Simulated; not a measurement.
Wavefunction ladder for CH₄BBrO (`COBBr`)

```json
{"atom": "C1", "x (Å)": "-0.246", "y (Å)": "-0.356", "z (Å)": "1.061"}
{"atom": "O2", "x (Å)": "-0.502", "y (Å)": "-0.304", "z (Å)": "-0.332"}
{"atom": "B3", "x (Å)": "0.271", "y (Å)": "0.391", "z (Å)": "-1.162"}
{"atom": "Br4", "x (Å)": "-0.172", "y (Å)": "0.389", "z (Å)": "-3.030"}
{"atom": "H5", "x (Å)": "-0.084", "y (Å)": "-1.397", "z (Å)": "1.346"}
{"atom": "H6", "x (Å)": "0.631", "y (Å)": "0.238", "z (Å)": "1.328"}
{"atom": "H7", "x (Å)": "-1.122", "y (Å)": "0.024", "z (Å)": "1.589"}
{"atom": "H8", "x (Å)": "1.224", "y (Å)": "1.015", "z (Å)": "-0.801"}
```

Total charge 0; spin multiplicity 1. Correlated methods include outer-core shells of Br, which these sets cover unevenly. Scalar relativity is left out up to krypton. The geometry is a stationary point of PBE0-D4/def2-TZVP. It is one conformer, not always the lowest. Frozen core, restricted reference.

```tsv
basis	HF (Eh)	MP2 corr.	CCSD corr.	(T)	CCSD(T) total
def2-SVP	-2711.81533	-0.63972	-0.66958	-0.01705	-2712.50196
def2-TZVPP	-2712.29319	-0.78456	-0.81109	-0.02983	-2713.13411
def2-QZVPP	-2712.34932	-1.13901	–	–	–
```

Wall-clock times of runs on this molecule (8 atoms): PBE0-D4/def2-SVP single point, 0.6 s; PBE0-D4/def2-TZVPP single point, 1.4 s; PBE0-D4/def2-QZVPP single point, 3.5 s; MP2/def2-QZVPP single point, 9 s; CCSD(T)/def2-TZVPP single point, 37 s; PBE0-D4/def2-TZVP vibrational analysis, 51 s. They ran on 2 threads (processor not recorded). The program was a development build.
